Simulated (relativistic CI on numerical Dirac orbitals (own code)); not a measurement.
## Ions with 76 electrons, Os to Pa¹⁵⁺

These numbers are calculated, not measured: Dirac-Coulomb-Breit CI, orbitals from a KLI potential per configuration, model QED (radiative potential, 1s self-energy scaled to tabulated hydrogen-like ionisation energies), valence Slater integrals scaled by 0.9, P86 correlation energy added to each configuration (own radial code, finite nucleus).

CI space (outside the closed core [Kr] 4d10 4f14 5s2): 5p6.5d8, 5p6.5d6.6s2, 5p6.5d7.6s, 5p6.5d7.5f, 5p5.5d9, 5p6.5d7.6p, 5p4.5d10. Levels of other configurations are missing.

Energies above each ion's lowest level, in eV. Levels are followed by their leading LS label, which can pass from one level to another where the coupling changes.

| Ion | 5p6.5d7.6s 5F_5 | 5p6.5d8 3F_4 | 5p6.5d8 1D_2 | 5p6.5d8 3F_3 | 5p6.5d8 3P_2 |
| --- | --- | --- | --- | --- | --- |
| Os | 0.083768 |  |  |  |  |
| Au³⁺ | 6.8799 | 0 | 0.85225 | 1.4191 | 2.2054 |
| Hg⁴⁺ | 11.178 | 0 | 0.9609 | 1.7564 | 2.6598 |
| Tl⁵⁺ | ? | ? | ? | ? | ? |
| Pb⁶⁺ | 20.873 | 0 | 1.1193 | 2.5178 | 3.6013 |
| Bi⁷⁺ | 26.191 | 0 | 1.1838 | 2.9456 | 4.1072 |
| At⁹⁺ | 37.649 | 0 | 1.2972 | 3.9033 | 5.208 |
| Rn¹⁰⁺ | 43.758 | 0 | 1.3486 | 4.4362 | 5.8079 |
| Fr¹¹⁺ | 50.096 | 0 | 1.3976 | 5.0071 | 6.4436 |
| Ra¹²⁺ | 56.655 | 0 | 1.4447 | 5.6176 | 7.117 |
| Ac¹³⁺ | 63.42 | 0 | 1.4902 | 6.2693 | 7.83 |
| Th¹⁴⁺ | 70.387 | 0 | 1.5344 | 6.9639 | 8.5845 |
| Pa¹⁵⁺ | 77.534 | 0 | 1.5776 | 7.7028 | 9.3822 |

Task: Fill in the row of Tl⁵⁺.

Result: 5p6.5d7.6s 5F_5 15.858, 5p6.5d8 3F_4 0, 5p6.5d8 1D_2 1.0465, 5p6.5d8 3F_3 2.1219, 5p6.5d8 3P_2 3.1208 (eV).

In the calculation the lowest level changes from 5p6.5d6.6s2 5D_4 to 5p6.5d8 3F_4 at Au³⁺.

Between Z = 88 and 91 the energy of 5p6.5d7.6s 5F_5 follows a local power law Z^9.4. For orientation: electrostatic splittings inside a shell grow about linearly with the screened charge, excitations that change n as its square, and fine structure as its fourth power; written in Z itself the exponents are larger, since the screened charge grows faster in proportion.

The members near neutrality are the least accurate: they can be off by several eV, miss lower levels of configurations outside the list, or start from a wrong lowest level.

Timing: 13 timed runs behind this took 0.95 to 1.7 s of wall time each (median 1 s), on one thread (processor not recorded).
